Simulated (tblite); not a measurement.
Compound: C₄H₉GeN.
SMILES with atom numbers: `[CH3:1][NH:2][GeH2:3][CH:4]1[CH:5]=[CH:6]1` (hydrogens: H7, H8, H9 on C1; H10 on N2; H11, H12 on Ge3; H13 on C4; H14 on C5; H15 on C6)

Computed with GFN2-xTB (tblite), gas phase: L-BFGS steps from a force-field or distance-geometry start until the largest atomic force falls under 0.01 eV/Å.

Step 118: E = -486.4567 eV
```
atom  x, y, z in Å  |  force x, y, z in eV/Å
C1     -2.7712   -0.3862    0.0193   -0.008  -0.017  -0.013
N2     -1.4309    0.1483    0.1731    0.031  -0.001  -0.006
Ge3     0.0236   -0.4915   -0.7136   -0.004   0.112  -0.031
C4      1.5807    0.2991    0.1873   -0.002  -0.046   0.023
C5      3.0001    0.0029   -0.2313    0.007   0.024  -0.053
C6      2.5762    1.1933   -0.5096   -0.019   0.041   0.088
H7     -3.3404    0.1046   -0.7772   -0.012  -0.029  -0.011
H8     -2.7004   -1.4489   -0.2146    0.022   0.051  -0.001
H9     -3.3255   -0.2822    0.9562    0.002   0.042  -0.016
H10    -1.4550    1.1540    0.2918   -0.006  -0.096   0.037
H11     0.0610   -0.2193   -2.2183   -0.002   0.004   0.013
H12    -0.1042   -1.9864   -0.5945   -0.024  -0.047   0.042
H13     1.4056    0.4862    1.2506    0.036  -0.038  -0.041
H14     3.7537   -0.7467   -0.2728   -0.049   0.046   0.033
H15     2.7222    2.1807   -0.8740    0.029  -0.047  -0.064
```

Step 119: E = -486.4589 eV
```
atom  x, y, z in Å  |  force x, y, z in eV/Å
C1     -2.7685   -0.3807    0.0184    0.022  -0.008  -0.017
N2     -1.4250    0.1431    0.1739    0.050   0.025   0.006
Ge3     0.0218   -0.4996   -0.7209   -0.009   0.090  -0.018
C4      1.5737    0.2936    0.1826    0.060  -0.048   0.020
C5      2.9970    0.0088   -0.2356   -0.029   0.050  -0.037
C6      2.5645    1.1983   -0.5052    0.034   0.029   0.059
H7     -3.3260    0.1052   -0.7892   -0.038  -0.027   0.003
H8     -2.7007   -1.4457   -0.2033    0.005   0.032  -0.008
H9     -3.3248   -0.2627    0.9519   -0.019   0.044  -0.024
H10    -1.4386    1.1474    0.3087   -0.019  -0.110   0.020
H11     0.0604   -0.2328   -2.2275   -0.008   0.002   0.030
H12    -0.1115   -1.9942   -0.5910   -0.016  -0.032   0.028
H13     1.4025    0.4737    1.2470   -0.001  -0.042  -0.020
H14     3.7570   -0.7336   -0.2730   -0.040   0.029   0.021
H15     2.7136    2.1871   -0.8643    0.007  -0.035  -0.062
```

Step 120: E = -486.4605 eV
```
atom  x, y, z in Å  |  force x, y, z in eV/Å
C1     -2.7655   -0.3794    0.0173    0.036   0.031   0.014
N2     -1.4195    0.1379    0.1844    0.008  -0.021  -0.027
Ge3     0.0210   -0.4985   -0.7265   -0.032   0.042   0.010
C4      1.5709    0.2913    0.1798    0.070  -0.032   0.035
C5      2.9957    0.0113   -0.2372   -0.058   0.049  -0.009
C6      2.5599    1.2000   -0.5031    0.065   0.028   0.026
H7     -3.3117    0.1025   -0.8014   -0.031  -0.028   0.036
H8     -2.6977   -1.4448   -0.1967   -0.007  -0.004  -0.009
H9     -3.3298   -0.2521    0.9465   -0.001   0.037  -0.078
H10    -1.4319    1.1401    0.3245   -0.016  -0.047   0.026
H11     0.0513   -0.2324   -2.2344   -0.009   0.002   0.048
H12    -0.1146   -1.9941   -0.5898   -0.006  -0.011   0.007
H13     1.3989    0.4695    1.2448   -0.011  -0.047  -0.031
H14     3.7568   -0.7285   -0.2674   -0.005  -0.001   0.009
H15     2.7117    2.1853   -0.8684   -0.003   0.002  -0.059
```

**Question.** Estimate the geometry and energy of step 121. (The exact step hangs on the optimiser's Hessian estimate; all steps are aligned on step 120, rigid shifts and turns removed.)

**Answer.** E = -486.4617 eV, largest force 0.079 eV/Å
```
atom  x, y, z in Å  |  force x, y, z in eV/Å
C1     -2.7624   -0.3772    0.0160    0.026   0.012   0.008
N2     -1.4153    0.1346    0.1812   -0.007   0.006   0.003
Ge3     0.0218   -0.4992   -0.7306   -0.023  -0.022   0.014
C4      1.5712    0.2862    0.1797    0.056   0.004   0.009
C5      2.9959    0.0156   -0.2397   -0.052   0.041   0.016
C6      2.5556    1.2041   -0.4988    0.078   0.004   0.011
H7     -3.3066    0.1018   -0.8050   -0.037  -0.015   0.017
H8     -2.6984   -1.4438   -0.1924   -0.012  -0.011  -0.006
H9     -3.3263   -0.2407    0.9432   -0.013   0.026  -0.058
H10    -1.4263    1.1345    0.3320   -0.008  -0.014   0.026
H11     0.0455   -0.2382   -2.2388    0.001   0.007   0.043
H12    -0.1213   -1.9950   -0.5868    0.007   0.002  -0.007
H13     1.3974    0.4594    1.2449   -0.012  -0.046  -0.023
H14     3.7589   -0.7220   -0.2641    0.010  -0.003  -0.007
H15     2.7059    2.1879   -0.8686   -0.014   0.009  -0.045
```

The energy changes by -0.0011 eV. The first-order estimate −F·Δx gives -0.0018 eV and the mean of the old and new forces, exact on a quadratic surface, -0.0011 eV. The step makes an angle of 74° with the force vector and moves no atom by more than 0.012 Å.

Run on one thread of an Arm Neoverse N1, no GPU (shared host).
